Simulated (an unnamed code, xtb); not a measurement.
# A geometry optimisation of CH3BrClSi with r2SCAN-D4/def2-SVP

The starting geometry of this gas-phase doublet has its atoms placed at random.

```xyz
7

C    -0.3163    2.0252   -0.6331
Br    0.9687   -1.0409   -0.0817
Cl    1.5111    0.9040   -1.0701
Si   -0.7564   -0.0988   -0.2888
H     0.1066    0.6519    0.1035
H    -0.8128   -1.6673    0.0146
H    -1.1463   -1.0865    1.2642
```

Question: One run relaxed it with r2SCAN-D4/def2-SVP. What is a likely outcome?

Answer: It ends as `Cl[CH][SiH2]Br`. Distances that change by over a tenth: Br2–Si4 (1.98 → 2.24 Å), Br2–H5 (1.91 → 4.07 Å), Br2–H6 (1.89 → 3.03 Å). Contacts that open: Br2–Cl3 (2.25 → 4.12 Å), Si4–H5 (1.21 → 2.64 Å). Contacts that close: C1–Cl3 (2.19 → 1.72 Å), C1–Si4 (2.20 → 1.85 Å), C1–H5 (1.61 → 1.10 Å), Si4–H7 (1.88 → 1.49 Å).

The energy falls by 15.46 eV over 17 steps:

| step | E − E(last) (eV) |
| --- | --- |
| 1 | 15.461 |
| 3 | 8.032 |
| 5 | 5.486 |
| 6 | 3.557 |
| 8 | 1.421 |
| 10 | 0.503 |
| 12 | 0.099 |
| 13 | 0.012 |
| 15 | 0.000 |
| 17 | 0.000 |

Final geometry (Å):

```xyz
7

C     0.0701    1.0425   -0.2658
Br    1.4212   -1.9398    0.5103
Cl    0.7907    1.4360   -1.7732
Si   -0.4053   -0.7048    0.1124
H     0.0289    1.8837    0.4356
H    -1.1028   -1.3172   -1.0490
H    -1.2484   -0.7128    1.3384
```

From the same start GFN2-xTB reaches the same bonding as this run.

From so rough a start the end depends on the optimiser's path, so another program may land elsewhere. No frequencies were run, so the end isn't proven a minimum. Open shells are spin-unrestricted. Run with the unnamed code, 120 s on 2 threads of Arm Neoverse V2, with other jobs on the host.
